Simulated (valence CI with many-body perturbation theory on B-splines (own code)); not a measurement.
**Level structure of Bk24+**

Level of theory: relativistic CI+MBPT: five valence electrons over a frozen Dirac-Fock core [Xe] 4f14, radial functions for each j: 7 s, 7 p, 8 d, 6 f, 4 g, 1 h, with the one-electron correlation potential Σ1, the two-electron term Σ2, the three-electron term Σ3, Breit, model QED; selected CI, second order for the rest, scaled by the run's own slope (own B-spline code, finite nucleus).

No measured levels were compared; by estimate terms of the open shell hold to 2 to 4 % of their energy, and close levels can change places. Among the levels kept, up to 540 cm⁻¹ of a level comes from second order outside the variational space, and about a tenth of that is noise between levels of different J, which matters for small intervals. Excitations out of the core, of the other parity, are not computed and may begin above about 89.3 eV (a cautious bound); beyond it only levels of the ground parity were kept, without lifetimes.

Levels 1 to 45 of 68, with energies above the lowest level, (5d3/2^4 5d5/2) J=5/2. "Leading %" is the weight of the configuration and term that name the level; weights of strongly mixed levels are sums over their largest components and can fall short. In the jj column 3d3/2^4 stands for four electrons in 3d with j = 3/2.

```csv
No.,Configuration,Term,J,E (cm⁻¹),Leading %,Leading jj,g,Second component
1,5d5,4P,5/2,0,26,5d3/2^4 5d5/2 (95 %),1.309,24 % 5d5 2D
2,5d5,6S,5/2,93124,36,5d3/2^3 5d5/2^2 (92 %),1.346,22 % 5d5 2F
3,5d5,4G,7/2,116450,33,5d3/2^3 5d5/2^2 (99 %),1.171,23 % 5d5 2F
4,5d5,4D,3/2,119140,40,5d3/2^3 5d5/2^2 (98 %),1.169,28 % 5d5 4P
5,5d5,2H,11/2,122150,43,5d3/2^3 5d5/2^2 (98 %),1.111,33 % 5d5 4G
6,5d5,2G,9/2,129830,31,5d3/2^3 5d5/2^2 (97 %),1.142,28 % 5d5 4G
7,5d5,2D,5/2,135480,32,5d3/2^3 5d5/2^2 (94 %),1.134,28 % 5d5 4D
8,5d5,4P,1/2,140980,41,5d3/2^3 5d5/2^2 (92 %),1.780,30 % 5d5 2S
9,5d5,2F,7/2,144440,40,5d3/2^3 5d5/2^2 (97 %),1.075,34 % 5d5 2G
10,5d5,2D,3/2,174930,60,5d3/2^3 5d5/2^2 (90 %),0.794,21 % 5d5 4F
11,5d5,6S,5/2,208640,33,5d3/2^2 5d5/2^3 (91 %),1.309,27 % 5d5 2D
12,5d5,4D,7/2,224780,52,5d3/2^2 5d5/2^3 (99 %),1.218,41 % 5d5 4G
13,5d5,2I,11/2,228680,50,5d3/2^2 5d5/2^3 (98 %),1.094,49 % 5d5 4G
14,5d5,4G,9/2,231220,61,5d3/2^2 5d5/2^3 (97 %),1.149,36 % 5d5 2G
15,5d5,4D,1/2,236540,77,5d3/2^2 5d5/2^3 (97 %),0.486,17 % 5d5 2S
16,5d5,2I,13/2,240850,100,5d3/2^2 5d5/2^3 (100 %),1.075,
17,5d5,4P,3/2,241680,53,5d3/2^2 5d5/2^3 (97 %),1.177,34 % 5d5 4F
18,5d5,2F,5/2,243270,42,5d3/2^2 5d5/2^3 (97 %),1.019,31 % 5d5 4D
19,5d5,2H,9/2,256050,52,5d3/2^2 5d5/2^3 (99 %),1.111,48 % 5d5 4F
20,5d5,2G,7/2,259080,61,5d3/2^2 5d5/2^3 (99 %),0.991,35 % 5d5 2F
21,5d5,4F,5/2,261260,64,5d3/2^2 5d5/2^3 (98 %),1.054,26 % 5d5 2D
22,5d5,2D,3/2,263030,85,5d3/2^2 5d5/2^3 (90 %),0.861,12 % 5d5 4D
23,5d5,4P,1/2,273330,44,5d3/2^2 5d5/2^3 (86 %),1.773,39 % 5d5 2P
24,5d5,2G,7/2,275510,46,5d3/2^2 5d5/2^3 (96 %),1.040,34 % 5d5 2F
25,5d5,2G,9/2,291100,78,5d3/2^2 5d5/2^3 (97 %),1.107,12 % 5d5 2H
26,5d5,2P,3/2,316430,74,5d3/2^2 5d5/2^3 (97 %),1.190,23 % 5d5 2D
27,5d5,2D,5/2,323630,76,5d3/2^2 5d5/2^3 (90 %),1.204,11 % 5d5 4D
28,5d5,4P,5/2,344020,33,5d3/2 5d5/2^4 (93 %),1.221,29 % 5d5 2F
29,5d5,2F,7/2,360780,29,5d3/2 5d5/2^4 (99 %),1.191,28 % 5d5 4F
30,5d5,2D,3/2,365610,30,5d3/2 5d5/2^4 (97 %),0.994,30 % 5d5 4D
31,5d5,2H,11/2,366870,56,5d3/2 5d5/2^4 (99 %),1.076,26 % 5d5 2I
32,5d5,2G,9/2,377860,54,5d3/2 5d5/2^4 (96 %),1.119,18 % 5d5 2H
33,5d5,2D,5/2,386000,61,5d3/2 5d5/2^4 (93 %),1.114,23 % 5d5 2F
34,5d5,2G,7/2,391470,53,5d3/2 5d5/2^4 (97 %),1.014,35 % 5d5 2F
35,5d5,2P,1/2,404030,50,5d3/2 5d5/2^4 (91 %),1.289,36 % 5d5 2S
36,5d5,2D,3/2,435180,74,5d3/2 5d5/2^4 (95 %),0.866,16 % 5d5 2P
37,5d5,2D,5/2,495040,40,5d5/2^5 (95 %),1.157,23 % 5d5 2F
38,5d4.6s,4P,1/2,1143100,44,5d3/2^4 6s (97 %),2.212,20 % 5d4.6s 6D
39,5d4.6s,6D,3/2,1241300,52,5d3/2^3 5d5/2 6s (97 %),1.734,35 % 5d4.6s 4P
40,5d4.6s,4D,1/2,1253700,35,5d3/2^3 5d5/2 6s (96 %),1.238,32 % 5d4.6s 2P
41,5d4.6s,6D,5/2,1268700,37,5d3/2^3 5d5/2 6s (91 %),1.392,17 % 5d4.6s 4D
42,5d4.6s,4F,9/2,1269400,30,5d3/2^3 5d5/2 6s (97 %),1.194,22 % 5d4.6s 2G
43,5d4.6s,4F,7/2,1271300,20,5d3/2^3 5d5/2 6s (96 %),1.070,18 % 5d4.6s 4H
44,5d4.6s,4D,3/2,1279900,37,5d3/2^3 5d5/2 6s (95 %),0.993,20 % 5d4.6s 4F
45,5d4.6s,2F,7/2,1281000,26,5d3/2^3 5d5/2 6s (95 %),1.149,15 % 5d4.6s 2G
```

The ionisation energy to 5d4 3P_0 of the next ion comes out as 653.31 eV (NIST: 652 ± 4 eV (theoretical)). All 68 levels together are meant to be complete up to 720170 cm⁻¹.

Timing: the calculation behind this took 27 min on one thread of Intel Xeon at 2.3 GHz. The host was shared with other jobs.
